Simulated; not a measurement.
Np, configuration [Rn] 5f3 6d2 7s2 (not the ground configuration).

All-electron calculation, scalar-relativistic Kohn-Sham, r2SCAN, spin-polarised, spherical densities, finite nucleus; open shells are filled with parallel spins first (spin-orbit coupling, left out, can overturn this in heavy ions); meta-GGA in the generalised Kohn-Sham scheme; Fermi nuclear charge, rms radius 5.7436 fm. Program: a radial shooting solver on a logarithmic mesh with Libxc functionals.

Energy parts (Ry):
part                        energy
total                  -57503.3238
kinetic                 67846.2487
electron-nucleus      -145720.2470
Hartree                 21332.9880
exchange-correlation     -962.3135

Orbitals (lengths in bohr, moments of r in powers of bohr):
| orbital | occ. | eigenvalue (Ry) | <r> |
|---|---|---|---|
| 1s down | 1 | -8758.294 | 0.01344 |
| 1s up | 1 | -8758.294 | 0.01344 |
| 2s up | 1 | -1647.526 | 0.05639 |
| 2s down | 1 | -1647.523 | 0.05639 |
| 2p up | 3 | -1364.317 | 0.05269 |
| 2p down | 3 | -1364.314 | 0.05269 |
| 3s up | 1 | -418.9496 | 0.1454 |
| 3s down | 1 | -418.9170 | 0.1454 |
| 3p up | 3 | -340.2554 | 0.1499 |
| 3p down | 3 | -340.2214 | 0.1499 |
| 3d up | 5 | -272.7529 | 0.1365 |
| 3d down | 5 | -272.7257 | 0.1365 |
| 4s up | 1 | -108.4394 | 0.3146 |
| 4s down | 1 | -108.4217 | 0.3146 |
| 4p up | 3 | -82.64683 | 0.3390 |
| 4p down | 3 | -82.63482 | 0.3390 |
| 4d up | 5 | -56.88892 | 0.3518 |
| 4d down | 5 | -56.87401 | 0.3518 |
| 4f up | 7 | -29.78491 | 0.3475 |
| 4f down | 7 | -29.75536 | 0.3474 |
| 5s up | 1 | -24.66817 | 0.6551 |
| 5s down | 1 | -24.56444 | 0.6538 |
| 5p up | 3 | -16.68185 | 0.7362 |
| 5p down | 3 | -16.53929 | 0.7345 |
| 5d up | 5 | -8.23867 | 0.8599 |
| 5d down | 5 | -8.05999 | 0.8578 |
| 6s up | 1 | -4.03099 | 1.429 |
| 6s down | 1 | -3.85609 | 1.433 |
| 6p up | 3 | -2.04612 | 1.751 |
| 6p down | 3 | -1.87922 | 1.752 |
| 5f up | 3 | -0.61069 | 1.330 |
| 5f down | 0 | -0.40693 | 1.341 |
| 7s up | 1 | -0.38375 | 3.742 |
| 7s down | 1 | -0.30042 | 4.137 |
| 6d up | 2 | -0.27507 | 2.862 |
| 6d down | 0 | -0.13411 | 3.200 |

The highest occupied level is 6d up at -3.743 eV. The configuration is held as typed, so some empty levels lie below it. The density falls to 0.001 e/bohr^3 at r = 5.32 bohr. The spin density at the nucleus is 27.14 e/bohr^3 (1s 0.36, 2s -1.74, 3s -11.11, 4s 16.23, 5s -50.96, 6s 19.11, 7s 55.25). Spin moment in Bohr magnetons: 5.

The calculation behind this took 0.25 s of wall time on one thread (processor not recorded).
